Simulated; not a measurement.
Input (wB97X-V/def2-TZVPD):

Input:
```yaml
crystal:
  periodic: [false, false, false]
  atoms:
    - {symbol: B, position_ang: [-0.00000000, -0.00000000, -0.20551333]}
    - {symbol: H, position_ang: [0.00000000, 0.00000000, 1.02756663]}
basis:
  gaussian:
    orbitals: def2-TZVPD
hamiltonian:
  xc: {name: wB97X-V}
magnetization: {spin_polarized: true, initial_magnetization: 2}
```

End of the output:

```
Functional definition: wB97X-V
integrals: 0.01 GiB planned
216 factors; their error is unknown
integrals: 0.04 GiB planned
97 factors; integrals over basis functions are off by at most 3.3e-5 eV
mean field: 0.12 GiB planned
mean field evaluation 1: about -686.4789 eV, gradient 4.6e0 eV
mean field evaluation 2: about -686.7655 eV, gradient 1.7e0 eV
mean field evaluation 4: about -686.8467 eV, gradient 2.3e-1 eV
mean field evaluation 8: about -686.8460 eV, gradient 1.8e-3 eV
mean field -686.84596099 eV, -25.2411235054 hartree, gradient 1.9e-5 eV, S^2 2.001172; 0 other end points of the search recorded, 0 dependent functions left out
reference -686.84596202 eV, -25.2411235431 hartree; 4, 2 occupied and 42, 44 virtual orbitals, 216 factors
Total energy: -686.84596202 eV, -25.2411235431 hartree
```
